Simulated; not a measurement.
Reactions of `B[CH2][Al]([CH3])[CH3]`.

Computed with an electronic-structure code on PBE0-D4/def2-TZVP structures; ΔE is electronic, products minus reactants. CCSD(T)/CBS adds triple-zeta CCSD(T) − MP2 to the extrapolated MP2 energy (def2 sets, frozen cores). This one scheme is used for every species. DFT in def2-TZVPP. B3LYP here is the variant with VWN-RPA as its local correlation; programs differ in this. Elements past krypton have def2 core potentials. For Ge, Te outer-core shells are correlated without core-valence functions, which leaves a few kJ/mol of doubt a bond. Scalar relativity is left out up to krypton. One conformer a species, not always the lowest. Close contacts that the SMILES don't draw, and that count in the energies: S···Al 2.52 Å in `[CH3][Al]([CH3])[CH2]S`.

```json
{"reaction": "`B[CH2][Al]([CH3])[CH3]` + H₂Te → `[CH3][Al]([CH3])[TeH]` + `BC`", "B3LYP-D4 (eV)": "-0.90", "ωB97M-V (eV)": "-0.86", "HF/CBS(def2) (eV)": "-1.11", "PBE0-D4 (eV)": "-0.92"}
{"reaction": "`B[CH2][Al]([CH3])[CH3]` + `CC(C)CS` → `[CH3][Al]([CH3])[CH2]S` + `BCC(C)C`", "B3LYP-D4 (eV)": "0.39", "ωB97M-V (eV)": "0.36", "HF/CBS(def2) (eV)": "0.36", "PBE0-D4 (eV)": "0.37"}
{"reaction": "`B[CH2][Al]([CH3])[CH3]` + `OCO` → `BCOCO` + `[CH3][AlH][CH3]`", "B3LYP-D4 (eV)": "1.29", "ωB97M-V (eV)": "1.34", "HF/CBS(def2) (eV)": "1.08", "PBE0-D4 (eV)": "1.38"}
{"reaction": "`B[CH2][Al]([CH3])[CH3]` + `N#C[SiH2]Cl` → `[CH3][Al]([CH3])[C]#N` + `BC[SiH2]Cl`", "B3LYP-D4 (eV)": "-0.28", "ωB97M-V (eV)": "-0.31", "HF/CBS(def2) (eV)": "-0.48", "PBE0-D4 (eV)": "-0.27"}
{"reaction": "`B[CH2][Al]([CH3])[CH3]` + `C[C](=N)[GeH2][OH]` → `[BH2][GeH2][C](C)=N` + `[CH3][Al]([CH3])[CH2]O`", "B3LYP-D4 (eV)": "2.13", "ωB97M-V (eV)": "2.20", "HF/CBS(def2) (eV)": "2.14", "PBE0-D4 (eV)": "2.12"}
```

**Question.** Give the CCSD(T)/CBS values in the same order. (Best estimate.)

**Answer.** The program gave: -0.96, 0.38, 1.38, -0.30, 2.16 eV.

Largest T1 diagnostic: 0.014, for `[BH2][GeH2][C](C)=N`.

Wall times of runs on species here (3 to 16 atoms): PBE0-D4/def2-TZVPP single point (16 runs), 0.25 to 17 s each on 2 to 4 threads, plus one NVIDIA H100 GPU for 2 of the runs; B97M-V/def2-TZVPP single point (10 runs), 0.9 to 16 s each on 2 to 4 threads; PBE0-D4/def2-TZVP relaxation (16 runs), 1.4 s to 1.9 min each on 2 to 4 threads, plus one NVIDIA H100 GPU for 2 of the runs; PBE0-D4/def2-TZVP vibrational analysis (10 runs), 1.5 s to 4.5 min each on 2 to 4 threads. They ran on various AMD EPYC, Arm Neoverse and Intel Xeon processors (where recorded). Some hosts and some GPUs were shared with other jobs. The program was a development build.
